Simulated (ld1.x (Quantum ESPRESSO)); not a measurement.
## Which change was made? (Ac, PAW)

actinium (Ac), PAW, made with ld1.x (Quantum ESPRESSO) 7.5 (LDA (PZ), scalar-relativistic). Core [Xe] 4f14 5d10, reference 6s2 6p6 6d1 7s2 7p0. Waves: 6s (bound): rcut 2.00, rcutus 2.35 bohr; 7s (bound): rcut 2.00, rcutus 2.35 bohr; 6p (bound): rcut 2.55, rcutus 3.00 bohr; 7p (bound, empty): rcut 2.55, rcutus 3.00 bohr; 6d (bound): rcut 3.60, rcutus 4.20 bohr; 6d channel at 3.45 Ry: rcut 3.60, rcutus 4.20 bohr; 5f channel at 0.3 Ry: rcut 3.30, rcutus 4.30 bohr. Local part: all-electron potential smoothed inside 2.35 bohr (lloc = -1). Core correction: Bessel-smoothed model core inside 1.15 bohr. Augmentation charge: BESSEL, radius 1.95 bohr.

Cutoffs, loose and tight: the cutoffs (Ry, on a coarse ladder) from which the occupation-weighted sum of valence levels, in a spherical-Bessel basis at the reference potential, stays within 10 and 1 mRy of its value at 400 Ry. They do not see the model core or the augmentation charge, which bear on the density cutoff. Test errors are all-electron minus pseudo excitation energies from the reference, over the configurations 6s2 6p6 6d1 7s1 7p0; 6s2 6p6 6d1 7s0 7p0; 6s2 6p6 6d0 7s0 7p0; 6s2 6p6 6d1 7s0 7p2; 6s2 6p6 6d2 7s0 7p0; 6s2 6p5 6d1 7s2 7p0; 6s1 6p6 6d1 7s2 7p0 (two spin-polarised tests are not counted in the largest error); variants that change the core or the reference have their own tests. The largest error is taken over the tests solved by every variant that gives reliable tests at all, those not shown here included: 6s1 6p6 6d1 7s2 7p0; 6s2 6p6 6d0 7s0 7p0; 6s2 6p6 6d1 7s0 7p2; 6s2 6p6 6d1 7s1 7p0; 6s2 6p6 6d2 7s0 7p0.

The base gives: outcome: generated, overlap not positive; bound ghosts: not determined (overlap not positive); largest test error (meV): +115.

(1) After one change the result is: outcome: failed: new_paw_hamiltonian: negative rho. Which change was it?
A. augmentation PSQ, inside the norm-conserving radii
B. waves 6d (bound): rcut 3.60, rcutus 5.12 bohr; 6d channel at 3.45 Ry: rcut 3.60, rcutus 5.12 bohr
C. type TM semilocal; waves now 6s (bound): rc 2.35 bohr; 6d (bound): rc 4.20 bohr; 5f channel at 0.3 Ry: rc 4.30 bohr; 6p (bound): rc 3.00 bohr; local potential the p channel
D. core correction Bessel-smoothed model core inside 2.10 bohr
E. local potential all-electron potential smoothed inside 4.06 bohr (lloc = -1)

Answers

(1) A. The others give: waves 6d (bound): rcut 3.60, rcutus 5.12 bohr; 6d channel at 3.45 Ry: rcut 3.60, rcutus 5.12 bohr → outcome: generated, overlap not positive; bound ghosts: d (p not tested, overlap not positive); largest test error (meV): -346 | type TM semilocal; waves now 6s (bound): rc 2.35 bohr; 6d (bound): rc 4.20 bohr; 5f channel at 0.3 Ry: rc 4.30 bohr; 6p (bound): rc 3.00 bohr; local potential the p channel → outcome: failed: run_pseudo: Errors in PS-KS equation | core correction Bessel-smoothed model core inside 2.10 bohr → outcome: generated, overlap not positive; bound ghosts: not determined (overlap not positive); largest test error (meV): +76 | local potential all-electron potential smoothed inside 4.06 bohr (lloc = -1) → outcome: generated; cutoff, loose: 10 Ry; cutoff, tight: 18 Ry; bound ghosts: none; largest test error (meV): +22. A file whose overlap is not positive is unfit for use, and its test errors describe a broken file.

Run times: 6 timed runs behind this (2 unconverged or failed) lasted 0.2 to 4.3 s of wall time each (median 3.1 s), on one thread (processor not recorded).
